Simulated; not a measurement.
Input (B2GP-PLYP/def2-TZVPD):

Input:
```yaml
crystal:
  periodic: [false, false, false]
  atoms:
    - {symbol: In, position_ang: [0.00000000, 0.00000000, 0.00000000]}
    - {symbol: Br, position_ang: [-0.00000000, -0.00000000, -2.36845066]}
    - {symbol: Br, position_ang: [0.00000000, 0.00000000, 2.36845066]}
basis:
  gaussian:
    orbitals: def2-TZVPD
hamiltonian:
  xc: {name: B2GP-PLYP}
total_charge: 1
magnetization: {spin_polarized: false}
correlation: {electrons: outside_noble_gas}
```

Output:

```
WARN dft: RAYON_NUM_THREADS=1 ignored (pool sized by the plan → 1); use --threads N
Functional definition: B2GP-PLYP
integrals: 0.24 GiB planned
1238 factors; integrals over basis functions are off by at most 7.7e-4 eV
mean field: 1.02 GiB planned
mean field evaluation 1: about -145214.7564 eV, gradient 2.7e1 eV
mean field evaluation 2: about -145214.8522 eV, gradient 2.7e1 eV
mean field evaluation 4: about -145217.0021 eV, gradient 1.7e0 eV
mean field evaluation 8: about -145217.0121 eV, gradient 2.3e-1 eV
mean field evaluation 16: about -145217.0122 eV, gradient 4.6e-5 eV
mean field -145217.01223117 eV, -5336.6267678694 hartree, gradient 4.0e-6 eV, S^2 0.000000; 0 other end points of the search recorded, 0 dependent functions left out
37 core orbitals not correlated
reference -145217.01234275 eV, -5336.6267719698 hartree; 8, 8 occupied and 125, 125 virtual orbitals, 1238 factors
second order -11.25403077 eV of doubles, -0.00000000 eV of singles
Total energy: -145221.06379383 eV, -5336.7756600507 hartree
```
